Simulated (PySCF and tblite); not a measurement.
5 constitutional isomers of C₅H₁₁NOSi₂:

| isomer | SMILES |
| --- | --- |
| A | [CH3:1][C:2](=[O:3])[CH2:4][C:5]#[C:6][Si@H:7]([NH2:8])[SiH3:9] |
| B | [CH3:1][C:2]#[C:3][Si@:4]1([OH:5])[CH2:6][CH2:7][SiH2:8][NH:9]1 |
| C | [CH3:1][CH2:2][Si@H:3]1[CH2:4][CH2:5][Si@H:6]([C:7]#[N:8])[O:9]1 |
| D | [CH:1]#[C:2][CH2:3][C:4](=[CH2:5])[SiH2:6][O:7][SiH2:8][NH2:9] |
| E | [CH:1]#[C:2][Si@@H:3]([SiH2:4][NH2:5])[C@H:6]([CH3:7])[CH:8]=[O:9] |

Computed spectrum of one of them (conformer average at 298.15 K; GFN2-xTB geometries, energies TPSS/cc-pVDZ (IEF-PCM, dimethylsulfoxide) (D3(BJ) added where defined), GIAO shieldings X3LYP/pcSseg-1 (IEF-PCM, dimethylsulfoxide); references on GFN2-xTB geometries), in ppm: ¹H (against TMS): 2.18 (3H), 1.19 (1H), 1.11 (1H), 1.07 (1H), 0.68 (1H). ¹³C (against TMS): 111.8 (1C), 84.0 (1C), 13.6 (1C), 7.8 (1C), 5.1 (1C). ²⁹Si (against TMS): -27.8 (1Si), -34.4 (1Si). Of the H, only those on carbon are given.

(1) Which isomer is it?

The conformer set may be incomplete (the search or the number kept was capped). H on N, O and S are left out: they exchange, and hydrogen bonds move them by several ppm. Unscaled ²⁹Si and ¹⁵N shifts at such levels can be off by tens of ppm; differences between conformers or isomers are more reliable. Shifts are unscaled: against experiment ¹³C can be off by 15 ppm or more and ¹H by 0.8 ppm. At least one structure keeps an imaginary mode at the tight-binding level.

Answers

(1) B. Signals are matched in order of shift, without assignment. After a straight-line scaling (slope 0.85 to 1.15) of computed carbon shifts, the largest errors are A 33.8 ppm (at 111.8), B 1.0 ppm (at 5.1), C 64.7 ppm (at 84.0), D 37.7 ppm (at 5.1), E 43.7 ppm (at 111.8). Assigned: ¹H (against TMS): 2.18 (H1, 3H), 1.19 (H7a, 1H), 1.11 (H7b, 1H), 1.07 (H6a, 1H), 0.68 (H6b, 1H). ¹³C (against TMS): 111.8 (C2), 84.0 (C3), 13.6 (C6), 7.8 (C7), 5.1 (C1). ²⁹Si (against TMS): -27.8 (Si4), -34.4 (Si8). For comparison, at another level (GFN2-xTB geometries, energies PBE0/pcSseg-1 (IEF-PCM, dimethylsulfoxide) (D3(BJ) added where defined), GIAO shieldings PBE0/pcSseg-1 (IEF-PCM, dimethylsulfoxide)) the isomers give: A: ¹H (against TMS): 3.51 (H4a, 1H), 3.49 (H4b, 1H), 2.64 (H1, 3H). ¹³C (against TMS): 215.3 (C2), 113.6 (C5), 95.1 (C6), 39.4 (C4), 31.5 (C1). ²⁹Si (against TMS): -56.7 (Si7), -117.6 (Si9). ¹⁵N (against NH3): 16.6 (N8). B: ¹H (against TMS): 2.18 (H1, 3H), 1.19 (H7a, 1H), 1.12 (H7b, 1H), 1.10 (H6a, 1H), 0.71 (H6b, 1H). ¹³C (against TMS): 113.4 (C2), 85.0 (C3), 12.7 (C6), 6.8 (C7), 5.6 (C1). ²⁹Si (against TMS): -22.9 (Si4), -29.8 (Si8). ¹⁵N (against NH3): 42.4 (N9). C: ¹H (against TMS): 1.57 (H5a, 1H), 1.51 (H5b, 1H), 1.24 (H4a, 1H), 1.17 (H4b, 1H), 1.08 (H1, 3H), 1.01 (H2a, 1H), 0.84 (H2b, 1H). ¹³C (against TMS): 131.6 (C7), 13.3 (C5), 11.6 (C2), 9.1 (C4), 7.9 (C1). ²⁹Si (against TMS): 21.7 (Si3), -19.6 (Si6). ¹⁵N (against NH3): 339.6 (N8). D: ¹H (against TMS): 6.50 (H5a, 1H), 6.41 (H5b, 1H), 3.43 (H3, 2H), 1.98 (H1, 1H). ¹³C (against TMS): 152.7 (C4), 139.2 (C5), 90.6 (C2), 79.4 (C1), 28.7 (C3). ²⁹Si (against TMS): -34.0 (Si8), -36.6 (Si6). ¹⁵N (against NH3): 24.0 (N9). E: ¹H (against TMS): 10.15 (H8, 1H), 2.80 (H6, 1H), 2.46 (H1, 1H), 1.78 (H7, 3H). ¹³C (against TMS): 223.7 (C8), 110.4 (C1), 86.8 (C2), 45.0 (C6), 14.0 (C7). ²⁹Si (against TMS): -54.6 (Si4), -60.1 (Si3). ¹⁵N (against NH3): 0.7 (N5). H not on carbon is left out.


¹⁵N shifts are against a computed isolated NH3 molecule, about 20 ppm from the liquid.

The calculation behind this (20 atoms in its input) needed 26 min (wall time) on one thread of AMD EPYC 7R43, with a peak memory of 1.4 GiB. The host was shared with other jobs, which can slow a run.
